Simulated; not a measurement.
Th73+, configuration [Ne] 3s2 3p5.

Calculated with a radial shooting solver on a logarithmic mesh with Libxc functionals: scalar-relativistic Kohn-Sham, PBE, spin-polarised, spherical densities, finite nucleus; open shells are filled with parallel spins first (spin-orbit coupling, left out, can overturn this in heavy ions); Fermi nuclear charge, rms radius 5.7848 fm.

Energy parts (hartree):
total: -19866.6088
kinetic: 24051.7036
electron-nucleus: -45466.6443
Hartree: 1770.0005
exchange-correlation: -221.6686

Orbitals (lengths in bohr, moments of r in powers of bohr):
| orbital | occ. | eigenvalue (hartree) | <r> |
|---|---|---|---|
| 1s up | 1 | -4273.627 | 0.01410 |
| 1s down | 1 | -4273.453 | 0.01410 |
| 2s up | 1 | -976.4203 | 0.05875 |
| 2s down | 1 | -976.3054 | 0.05875 |
| 2p up | 3 | -855.5790 | 0.05426 |
| 2p down | 3 | -855.4119 | 0.05426 |
| 3s up | 1 | -386.3574 | 0.1438 |
| 3s down | 1 | -385.9053 | 0.1438 |
| 3p up | 3 | -351.5417 | 0.1447 |
| 3p down | 2 | -351.0928 | 0.1447 |

The highest occupied level is 3p down at -9553.7 eV. Spin moment in Bohr magnetons: 1.

Timing: the calculation behind this took 0.11 s of wall time on one thread (processor not recorded).
